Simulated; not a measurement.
`[F][GeH2][C](F)(F)F` and `FC(F)(F)Br` differ in one atom or group.

PBE0-D4/def2-TZVP geometries, multiplicity 1.

Scalar relativity is left out up to krypton.

| property | `[F][GeH2][C](F)(F)F` |
| --- | --- |
| HOMO energy (PBE/def2-TZVPP) / eV | -7.97 |
| HOMO energy (ωB97M-V/def2-TZVPP) / eV | -11.81 |
| ideal-gas entropy at 298 K and 1 bar (rigid rotor, harmonic PBE0-D4/def2-TZVP) / J/(mol·K) | 360 |
| HOMO–LUMO gap (B3LYP/def2-TZVPP) / eV | 8.54 |
| size of the dipole moment (PBE/def2-TZVPP) / D | 2.14 |
| HOMO energy (PBE0/def2-TZVPP) / eV | -9.55 |

Problem. What does the change do to each property? (An estimate is asked.)

Solution. The program gave:
| property | `FC(F)(F)Br` | shift |
| --- | --- | --- |
| HOMO energy (PBE/def2-TZVPP) / eV | -7.75 | 0.22 |
| HOMO energy (ωB97M-V/def2-TZVPP) / eV | -11.49 | 0.32 |
| ideal-gas entropy at 298 K and 1 bar (rigid rotor, harmonic PBE0-D4/def2-TZVP) / J/(mol·K) | 297 | -63 |
| HOMO–LUMO gap (B3LYP/def2-TZVPP) / eV | 7.70 | -0.84 |
| size of the dipole moment (PBE/def2-TZVPP) / D | 0.22 | -1.92 |
| HOMO energy (PBE0/def2-TZVPP) / eV | -9.19 | 0.36 |

With PBE0 the HOMO rises by 0.36 eV and the LUMO falls by 0.35 eV, so the gap narrows by about 0.71 eV. PBE moves the HOMO by 0.22 eV and ωB97M-V by 0.32 eV. The zero-point energy changes by -46.3 kJ/mol with -9 modes. Dipoles are sizes alone; their direction can turn. Modes under 60 cm⁻¹, often nearly free rotors, make the harmonic entropy too high.

B3LYP here is the variant with VWN-RPA as its local correlation; programs differ in this.

Spin–orbit coupling is left out; it splits and shifts lone-pair levels of the heavy atoms by tenths of an eV.

Positive LUMOs are unbound, so they and the gaps depend on the basis.

Wall times of runs on species here (5 to 8 atoms): PBE0-D4/def2-TZVPP single point (2 runs), 1.4 to 2.8 s each; B97M-V/def2-TZVPP single point (2 runs), 3.7 to 7 s each; wB97M-V/def2-TZVPP single point (2 runs), 5.5 to 10 s each; PBE0-D4/def2-TZVP relaxation (2 runs), 11 to 29 s each; PBE0-D4/def2-TZVP vibrational analysis (2 runs), 26 s to 2.3 min each. They ran on 4 threads of Arm Neoverse V1 or Arm Neoverse V2. The hosts were shared, and the program was a development build.
